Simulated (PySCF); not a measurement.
Screening by computed properties: pick the candidate that meets the target.

All species are isolated and taken at one optimised geometry (atoms past krypton carry core potentials, spin–orbit coupling is left out); the electronic structure was computed with PySCF and density fitting.

The conformers computed, where there is a choice (atom-mapped SMILES and torsion angles):
- `[CH2:1]=[CH:2]/[CH:3]=[CH:4]/[CH:5]=[CH:6]/[O:7][CH:8]=[O:9]`: C1–C2–C3–C4 180°, C3–C4–C5–C6 180°, C5–C6–O7–C8 180°, C6–O7–C8–O9 0°
- `[CH3:1]/[CH:2]=[CH:3]\[Se:4][CH3:5]`: C2–C3–Se4–C5 180°
- `[OH:1][c:2]1[cH:3][cH:4][cH:5][cH:6][c:7]1[Cl:8]`: H–O1–C2–C3 180°
- `[CH3:1][O:2][C:3](=[O:4])[CH:5]1[CH:6]=[CH:7][CH:8]=[CH:9]1`: C1–O2–C3–O4 -1°, O2–C3–C5–C6 -54°

The conformers of `NBC1CCCC1` aren't listed.

Question: Wanted: HOMO–LUMO gap between 8.6 eV and 10 eV (CAM-B3LYP/def2-SVPD) and HOMO energy below -10 eV (CAM-B3LYP/def2-SVPD), at PBE0-D3(BJ)/def2-SVP geometries. Which candidate meets both?
A. `C[n+]1ccsc1`
B. `C=C(C#N)C#N`
C. `C1C(BN)CCC1`
D. `C=C/C=C/C=C/OC=O`
E. `C[SiH2]C#[C][GeH3]`
F. `C/C=C\[Se]C`

Answer: A. Computed values:
```csv
species,HOMO–LUMO gap,HOMO energy
C=C/C=C/C=C/OC=O,6.67 eV,-7.35 eV
C/C=C\[Se]C,7.96 eV,-7.01 eV
C=C(C#N)C#N,8.42 eV,-10.33 eV
C[n+]1ccsc1,8.81 eV,-14.28 eV
C[SiH2]C#[C][GeH3],9.84 eV,-9.23 eV
C1C(BN)CCC1,10.60 eV,-9.54 eV
```

Question: Wanted: static isotropic polarisability between 58 au and 84 au (CAM-B3LYP/def2-SVPD) and lowest singlet excitation below 6 eV (TDDFT CAM-B3LYP/def2-SVPD), at PBE0-D3(BJ)/def2-SVP geometries. Which candidate meets both?
A. `C(C(=C)C#N)#N`
B. `NBC1CCCC1`
C. `Oc1ccccc1Cl`
D. `CC(C)(C)[CH2][Zr]([Cl])([Cl])[Cl]`
E. `Clc1c[nH]cn1`
F. `C[n+]1ccsc1`
G. `C=C/C=C/C=C/OC=O`

Answer: F. Computed values:
```
                          species  static isotropic polarisability  lowest singlet excitation
                    C(C(=C)C#N)#N                          55.6 au                    5.88 eV
                     Clc1c[nH]cn1                          60.5 au                    6.06 eV
                      C[n+]1ccsc1                          63.3 au                    5.71 eV
                        NBC1CCCC1                          80.7 au                    7.14 eV
                      Oc1ccccc1Cl                          86.5 au                    5.11 eV
                 C=C/C=C/C=C/OC=O                         120.7 au                    4.60 eV
CC(C)(C)[CH2][Zr]([Cl])([Cl])[Cl]                         143.9 au                    4.14 eV
```

Question: Wanted: dipole moment below 0.9 D (CAM-B3LYP/def2-SVPD) and electronic spatial extent ⟨r²⟩ about the centre of nuclear charge above 1500 bohr² (CAM-B3LYP/def2-SVPD), at PBE0-D3(BJ)/def2-SVP geometries. Which candidate meets both?
A. `COC(=O)C1C=CC=C1`
B. `C=C(C#N)C#N`
C. `Clc1c[nH]cn1`
D. `C=C/C=C/C=C/OC=O`
E. `OC1=CC=CC=C1Cl`
F. `[C]([GeH3])#C[SiH2]C`

Answer: F. Computed values:
```
             species  dipole moment  electronic spatial extent ⟨r²⟩ about the centre of nuclear charge
[C]([GeH3])#C[SiH2]C         0.70 D                                                         1753 bohr²
      OC1=CC=CC=C1Cl         1.05 D                                                         1068 bohr²
    C=C/C=C/C=C/OC=O         1.68 D                                                         2406 bohr²
    COC(=O)C1C=CC=C1         1.86 D                                                         1269 bohr²
         C=C(C#N)C#N         4.46 D                                                          557 bohr²
        Clc1c[nH]cn1         5.02 D                                                          642 bohr²
```

Cost: 10 timed runs behind this (TDDFT CAM-B3LYP/def2-SVPD; inputs of 8 to 20 atoms) took 30 s to 4.7 min of wall time each (median 1.7 min), on one thread of various Arm Neoverse and Intel Xeon processors (where recorded). Some hosts were shared with other jobs.
